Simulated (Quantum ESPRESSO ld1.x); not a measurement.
Results of a calculation; reference values are marked as such.
All-electron atom: Bk4+ in [Rn] 5f7 (the NIST ground configuration). Code: ld1.x of Quantum ESPRESSO 7.5. Model: Dirac Kohn-Sham, PBE, spin-unpolarised, spherical densities, point nucleus; open shells are shared between the two j in proportion to 2j + 1.

X-ray form factor f0, the Fourier transform of the density (f0(0) = 93):

| sin(theta)/lambda (1/angstrom) | f0 (electrons) |
|---|---|
| 0.05 | 92.168 |
| 0.1 | 89.805 |
| 0.15 | 86.266 |
| 0.2 | 82.011 |
| 0.25 | 77.483 |
| 0.3 | 73.021 |
| 0.4 | 64.999 |
| 0.5 | 58.416 |
| 0.6 | 52.994 |
| 0.8 | 44.422 |
| 1 | 37.903 |
| 1.25 | 31.632 |
| 1.5 | 26.624 |
| 2 | 19.336 |

Timing: the run behind this took 2.1 s on one thread (processor not recorded).
